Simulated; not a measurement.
The numbers below are computed, except where a source is named.
Task: The mean radii <r> (bohr) of the occupied orbitals of an atom or ion are listed with their occupations. Level of theory: scalar-relativistic Kohn-Sham, r2SCAN, spin-polarised, spherical densities, finite nucleus; meta-GGA in the generalised Kohn-Sham scheme; Fermi nuclear charge, rms radius of each element as measured or else 0.836 A^(1/3) + 0.57 fm (a radial shooting solver on a logarithmic mesh with Libxc functionals).

orbital  occ.      <r>
1s up       1  0.01301
1s down     1  0.01301
2s up       1  0.05456
2s down     1  0.05455
2p up       3  0.05129
2p down     3  0.05127
3s up       1   0.1395
3s down     1   0.1394
3p up       3   0.1438
3p down     3   0.1437
3d up       5   0.1307
3d down     5   0.1307
4s up       1   0.2822
4s down     1   0.2824
4p up       3   0.2970
4p down     3   0.2974
4d up       5   0.2955

Name the element and its charge. Open shells, if any, are filled with parallel spins first.

Result: Z = 95, americium, charge +54: Am54+ in [Kr] 4d5. The 1s radius gives Z: for a bare nucleus <r> = (2 gamma + 1)/(2Z) with gamma = sqrt(1 - (Z/c)^2), 0.01285 bohr for Z = 95, and screening makes it slightly larger (0.01301 here). The occupations add up to 41, and the charge is Z minus that.

Cost: the run behind this took 0.18 s of wall time on one thread (processor not recorded).
